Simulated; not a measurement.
Reactions of C2H6BN (`BN=CC`).

Program: an electronic-structure code. Geometries: PBE0-D4/def2-TZVP. ΔE: electronic, gas phase. CCSD(T)/CBS is the MP2 limit (def2-TZVPP, def2-QZVPP) plus CCSD(T) − MP2 in def2-TZVPP, frozen cores. This one scheme is used for every species. Double bonds are as drawn, so ΔE can hold a change between cis and trans. DFT in def2-TZVPP. B3LYP here is the variant with VWN-RPA as its local correlation; programs differ in this. For Se outer-core shells are correlated without core-valence functions, which leaves a few kJ/mol of doubt a bond. Scalar relativity is left out up to krypton. Each species was taken in one conformer, which may not be the lowest.

```
                                                       reaction  ωB97M-V (kJ/mol)  B3LYP-D4 (kJ/mol)  MP2/CBS(def2) (kJ/mol)  CCSD/CBS(def2) (kJ/mol)  CCSD(T)/CBS(def2) (kJ/mol)
                            `BN=CC` + `CCO` → `B/N=C\OCC` + CH₄               -14                -17                     -10                       -6                          -8
                `BN=CC` + `N[SiH](O)O` → `CN[SiH](O)O` + `BN=C`                64                 61                      69                       64                          65
`BN=CC` + `CN([SiH3])[SiH2]F` → `BN(C)[SiH2]F` + `C/C=N\[SiH3]`                 6                 11                       3                        2                           3
                                            `BN=CC` → `B/C=N/C`               156                161                     155                      150                         151
                    `BN=CC` + `C#COC=N` → `BOC=N` + `C#C/N=C\C`               -60                -59                     -70                      -68                         -66
          `BN=CC` + `CN(C)[SiH2]S` → `BN(C)[SiH2]S` + `C/C=N/C`               -24                -15                     -28                      -28                         -28
        `BN=CC` + `OC1COB1[SiH3]` → `BB1OCC1O` + `C/C=N\[SiH3]`                95                101                      90                       87                          92
        `BN=CC` + `O[SiH2]S[SiH3]` → `BO[SiH2]S[SiH3]` + `CC=N`               -13                 -6                     -13                      -18                         -16
            `BN=CC` + `C=C(O)[SiH3]` → `BOC(=C)[SiH3]` + `CC=N`               -20                -12                     -22                      -25                         -24
                             `BN=CC` + H₂Se → `B[SeH]` + `CC=N`                34                 42                      24                       24                          24
```

Largest T1 diagnostic: 0.016, for `BN=C`.

Wall times of runs on species here (3 to 14 atoms): PBE0-D4/def2-TZVPP single point (26 runs), 0.25 to 6 s each on 2 to 4 threads; B97M-V/def2-TZVPP single point (15 runs), 1 to 12 s each on 2 threads; wB97M-V/def2-TZVPP single point (26 runs), 0.9 to 23 s each on 2 to 4 threads; MP2/def2-QZVPP single point (22 runs), 6.5 to 45 s each on 2 to 4 threads; PBE0-D4/def2-TZVP relaxation (26 runs), 0.85 s to 2.4 min each on 2 to 4 threads; CCSD(T)/def2-TZVPP single point (26 runs), 0.55 s to 19 min each on 2 to 4 threads, plus one NVIDIA H100 GPU for one of the runs. They ran on various AMD EPYC, Arm Neoverse and Intel Xeon processors (where recorded). Some hosts and some GPUs were shared, so the times are rough. The program was a development build.
